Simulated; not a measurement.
Reaction (redistribution): `CN[AsH]C` + `C[CH2][GeH2][Cl]` → `CC[AsH]C` + `C[NH][GeH2][Cl]`

Program: an electronic-structure code. Geometries: PBE0-D4/def2-TZVP. ΔE: electronic, gas phase. CBS: MP2 limit from def2 TZ/QZ plus the TZ coupled-cluster correction, frozen cores. Functionals use def2-TZVPP. B3LYP here is the variant with VWN-RPA as its local correlation; programs differ in this. For As, Ge outer-core shells are correlated without core-valence functions, which leaves a few kJ/mol of doubt a bond. Scalar relativity is left out up to krypton. One conformer a species, not always the lowest.

`CN[AsH]C`:

Cartesian coordinates in Å:
```
C 1.555 0.693 -1.214
N 0.358 0.589 -0.402
As -0.195 -1.127 0.018
C -1.845 -0.606 0.935
H 1.672 1.721 -1.571
H 2.485 0.407 -0.702
H 1.452 0.053 -2.094
H 0.411 1.189 0.410
H 0.592 -1.370 1.322
H -2.256 -1.475 1.451
H -2.561 -0.264 0.187
H -1.669 0.190 1.659
```

`C[CH2][GeH2][Cl]`:

```xyz
11

C     0.388   -0.435   -1.317
C    -0.508   -0.585   -0.096
Ge   -0.220    0.804    1.240
Cl    1.845    0.659    1.884
H     0.211    0.512   -1.831
H     0.210   -1.239   -2.036
H     1.443   -0.467   -1.039
H    -1.567   -0.547   -0.373
H    -0.344   -1.545    0.399
H    -0.381    2.221    0.664
H    -1.076    0.622    2.504
```

`CC[AsH]C`:

Z-matrix (Å, degrees):
```
C
C 1 1.518
H 1 1.093 2 111.3
H 1 1.093 2 111.3 3 119.9
H 1 1.093 2 111.4 3 -120.1
As 2 1.976 1 112.0 3 177.4
H 2 1.092 1 111.4 3 -60.2
H 2 1.094 1 110.7 3 59.2
C 6 1.968 2 97.8 1 168.4
H 6 1.528 2 95.0 1 72.1
H 9 1.090 6 109.2 2 -167.1
H 9 1.090 6 111.9 2 -45.7
H 9 1.091 6 108.6 2 75.0
```

`C[NH][GeH2][Cl]`:

Z-matrix (Å, degrees):
```
C
N 1 1.452
H 1 1.097 2 114.0
H 1 1.093 2 110.1 3 121.9
H 1 1.093 2 109.5 3 -120.6
Ge 2 1.813 1 119.8 3 73.1
H 2 1.010 1 112.3 3 -64.1
Cl 6 2.179 2 112.1 1 -61.6
H 6 1.530 2 109.0 1 -179.1
H 6 1.531 2 108.6 1 54.2
```

```
             level  ΔE (kcal/mol)  difference from CCSD(T)/CBS
            PBE-D4           -5.6                          0.6
         r2SCAN-D4           -6.2                          0.0
           PBE0-D4           -5.8                          0.4
          B3LYP-D4           -5.8                          0.4
           ωB97X-V           -5.7                          0.5
           ωB97M-V           -5.6                          0.6
               PBE           -5.6                          0.6
            r2SCAN           -6.2                          0.0
              PBE0           -5.8                          0.4
     HF/def2-TZVPP           -6.5                         -0.3
    MP2/def2-TZVPP           -6.7                         -0.5
SCS-MP2/def2-TZVPP           -6.6                         -0.4
   CCSD/def2-TZVPP           -6.4                         -0.2
      HF/CBS(def2)           -6.5                         -0.3
     MP2/CBS(def2)           -6.5                         -0.3
    CCSD/CBS(def2)           -6.2                          0.0
       CCSD(T)/CBS           -6.2                            0
```

Largest T1 diagnostic among the species: 0.010.

CCSD(T)/CBS has its own doubt, a few kJ/mol and more with outer-core shells, so smaller differences from it don't rank the levels.

Wall times of runs on species here (10 to 13 atoms): PBE-D4/def2-TZVPP single point (4 runs), 1.9 to 2.9 s each; B3LYP-D4/def2-TZVPP single point (4 runs), 3.4 to 6 s each; wB97X-V/def2-TZVPP single point (4 runs), 5.5 to 8 s each; B97M-V/def2-TZVPP single point (3 runs), 6.5 to 8.5 s each; PBE0-D4/def2-TZVP relaxation (4 runs), 18 to 25 s each; CCSD(T)/def2-TZVPP single point (4 runs), 78 s to 2.7 min each. They ran on 4 threads of Arm Neoverse V2 or Intel Xeon at 2.8 GHz (where recorded). Some hosts were shared with other jobs. The program was a development build.
